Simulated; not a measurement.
Ionisation ladder of plutonium, from Pu to Pu21+. Each ion is in the ground configuration listed by NIST, and IE = E(next ion) - E(this ion). Calculated with a radial shooting solver on a logarithmic mesh with Libxc functionals: Dirac Kohn-Sham, BLYP, spin-unpolarised, spherical densities, finite nucleus; open shells fill j = l - 1/2 first; Fermi nuclear charge, rms radius 5.8948 fm.

| species | configuration | E (hartree) | IE, Delta-SCF (eV) | IE, NIST (eV) | kind | error (eV) |
|---|---|---|---|---|---|---|
| Pu | [Rn] 5f6 7s2 | -29671.1084 | 6.263 | 6.026 | exp. | +0.237 |
| Pu+ | [Rn] 5f6 7s1 | -29670.8783 | 11.775 | 11.5 | semi-emp. | +0.275 |
| Pu2+ | [Rn] 5f6 | -29670.4456 | 21.541 | 21.1 | semi-emp. | +0.441 |
| Pu3+ | [Rn] 5f5 | -29669.6539 | 35.532 | 35.0 | semi-emp. | +0.532 |
| Pu4+ | [Rn] 5f4 | -29668.3482 | 50.998 | 49 | theory | +1.998 |
| Pu5+ | [Rn] 5f3 | -29666.4740 | 77.873 | 80 | theory | -2.127 |
| Pu6+ | [Hg] 5f3 6p5 | -29663.6123 | 91.188 | 95 | theory | -3.812 |
| Pu7+ | [Hg] 5f3 6p4 | -29660.2612 | 104.88 | 109 | theory | -4.1 |
| Pu8+ | [Hg] 5f3 6p3 | -29656.4071 | 118.91 | 124 | theory | -5.1 |
| Pu9+ | [Hg] 5f3 6p2 | -29652.0373 | 129.74 | 139 | theory | -9.3 |
| Pu10+ | [Hg] 5f2 6p2 | -29647.2693 | 149.98 | 159 | theory | -9.0 |
| Pu11+ | [Hg] 5f1 6p2 | -29641.7575 | 171.03 | 179 | theory | -8.0 |
| Pu12+ | [Hg] 6p2 | -29635.4724 | 203.24 | 200 | theory | +3.2 |
| Pu13+ | [Hg] 6p1 | -29628.0034 | 220.49 | 219 | theory | +1.5 |
| Pu14+ | [Hg] | -29619.9004 | 263.33 | 258 | theory | +5.3 |
| Pu15+ | [Xe] 4f14 5d10 6s1 | -29610.2233 | 282.09 | 278 | theory | +4.1 |
| Pu16+ | [Xe] 4f14 5d10 | -29599.8567 | 389.63 | 389 | theory | +0.6 |
| Pu17+ | [Xe] 4f14 5d9 | -29585.5380 | 417.45 | 416 | theory | +1.5 |
| Pu18+ | [Xe] 4f14 5d8 | -29570.1969 | 445.71 | 444 | theory | +1.7 |
| Pu19+ | [Xe] 4f14 5d7 | -29553.8174 | 474.39 | 474 | theory | +0.4 |
| Pu20+ | [Xe] 4f14 5d6 | -29536.3839 | 503.48 | 503 | theory | +0.5 |
| Pu21+ | [Xe] 4f14 5d5 | -29517.8812 | 532.98 | 532 | theory | +1.0 |

Reference values: NIST Atomic Spectra Database (exp. = measured, semi-emp. = semi-empirical, theory = theoretical value adopted there). The ionisation energy per charge of the ion left behind rises most, in proportion, at Pu16+ ([Xe] 4f14 5d10), from 17.631 to 22.919 eV. Against the entries that are not theoretical the mean signed error is +2.5 % and the largest +3.9 %. Spin polarisation and multiplet splitting are left out, so open shells lie too high by an amount that depends on their filling.

Beside tabulated values, note that spin-unpolarised runs miss the spin-polarisation part of the exchange energy of open shells.

Cost: 23 timed runs behind this took 0.15 to 0.22 s of wall time each (median 0.19 s), on one thread (processor not recorded).
